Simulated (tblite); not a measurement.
Species: C₆H₈FO (doublet state).
Numbering: `[CH2:1]=[C:2]1[CH:3][C@@H:4]([OH:5])[C@H:6]([F:7])[CH2:8]1` (hydrogens: H9, H10 on C1; H11 on C3; H12 on C4; H13 on O5; H14 on C6; H15, H16 on C8)

Structure used (GFN2-xTB), in Å, numbered top down from 1:
```xyz
16
C6H8FO angstrom
C      2.393   -0.296    0.678
C      1.101   -0.159    0.256
C      0.159   -1.164    0.126
C     -1.148   -0.649   -0.369
O     -2.230   -1.230    0.315
C     -1.015    0.878   -0.166
F     -1.665    1.570   -1.167
C      0.488    1.158   -0.163
H      2.780   -1.257    0.961
H      3.052    0.550    0.745
H      0.306   -2.202    0.356
H     -1.245   -0.843   -1.455
H     -3.055   -0.912   -0.069
H     -1.495    1.171    0.774
H      0.805    1.415   -1.177
H      0.762    1.979    0.499
```

Computed values, GFN2-xTB/tblite, gas phase, harmonic and unscaled. Against measured fundamentals such values can be off by several per cent, at times by over 20. One conformer, not necessarily the lowest. Open shells enter through the occupations alone, without spin polarisation, and single modes of such species can be off by tens of per cent.

Harmonic wavenumbers (cm⁻¹): 75.3, 132.0, 265.7, 288.0, 335.8, 359.1, 434.5, 458.4, 505.2, 530.3, 554.1, 616.7, 689.1, 768.6, 874.7, 919.1, 953.1, 990.1, 1036.2, 1049.5, 1086.2, 1097.0, 1136.8, 1169.7, 1204.2, 1237.2, 1250.6, 1263.5, 1310.0, 1322.2, 1360.3, 1428.3, 1458.6, 1505.3, 2774.3, 2933.4, 2973.6, 3010.7, 3124.2, 3157.8, 3161.6, 3543.4.

A = 3171, B = 1732, C = 1186 MHz; mass 115.056 u (most abundant isotopes); point group C1, symmetry number 1; spin multiplicity 2.

Question: Zero-point energy?

Answer: ½Σν̃ = 27172 cm⁻¹ = 325.05 kJ/mol.

Question: Entropy at 273.15 K, 1 bar (ideal gas, RRHO, classical rotation)?

Answer: Translation 166.22, rotation 117.28, vibration 66.41, spin (R ln 2) 5.76: S = 355.7 J/(mol K).

Question: And Cp and H(273.15 K) − H(0)?

Answer: Cp = 124.68 J/(mol K), of which vibrations give 91.42 (their classical limit is 42 R = 349.2); H(273.15 K) − H(0) = 19.90 kJ/mol without the zero-point energy, 10.82 from vibrations.

Question: How do the functions run with temperature in this model?

Answer: 
```json
{"T (K)": "100", "S (J/(mol K))": "270.6", "Cp (J/(mol K))": "57.0", "H − H(0) (kJ/mol)": "4.28", "G − H(0) (kJ/mol)": "-22.78", "ln q(vib)": "0.63"}
{"T (K)": "200", "S (J/(mol K))": "321.6", "Cp (J/(mol K))": "95.3", "H − H(0) (kJ/mol)": "11.86", "G − H(0) (kJ/mol)": "-52.47", "ln q(vib)": "2.01"}
{"T (K)": "300", "S (J/(mol K))": "367.9", "Cp (J/(mol K))": "135.5", "H − H(0) (kJ/mol)": "23.39", "G − H(0) (kJ/mol)": "-86.96", "ln q(vib)": "3.70"}
{"T (K)": "500", "S (J/(mol K))": "454.2", "Cp (J/(mol K))": "204.6", "H − H(0) (kJ/mol)": "57.81", "G − H(0) (kJ/mol)": "-169.31", "ln q(vib)": "7.52"}
{"T (K)": "800", "S (J/(mol K))": "565.4", "Cp (J/(mol K))": "266.7", "H − H(0) (kJ/mol)": "129.47", "G − H(0) (kJ/mol)": "-322.83", "ln q(vib)": "13.45"}
{"T (K)": "1000", "S (J/(mol K))": "627.8", "Cp (J/(mol K))": "292.5", "H − H(0) (kJ/mol)": "185.53", "G − H(0) (kJ/mol)": "-442.28", "ln q(vib)": "17.21"}
```

q(vib) and H(0) count from the zero-point level.

Question: What must be added to the electronic energy to get the Gibbs energy at 273.15 K and 1 bar?

Answer: ZPE + [H(273.15 K) − H(0)] − T·S = 325.05 + 19.90 − 97.15 = 247.80 kJ/mol.

Question: Which modes carry the vibrational entropy at 273.15 K?

Answer: 75.3 cm⁻¹: 16.06; 132.0 cm⁻¹: 11.50; 265.7 cm⁻¹: 6.17; 288.0 cm⁻¹: 5.60; 335.8 cm⁻¹: 4.58; 359.1 cm⁻¹: 4.15 J/(mol K); the other 36 give 18.34 together.

Hindered rotation and anharmonicity are outside this model. Other conformers, if any are populated, would add a mixing term that is left out. The structure is chiral; the term R ln 2 for an equal mix with its mirror image is left out.

Time: 0.47 s. Hardware: Arm Neoverse V1, one thread, shared host. This covers the Hessian and the dipole derivatives.
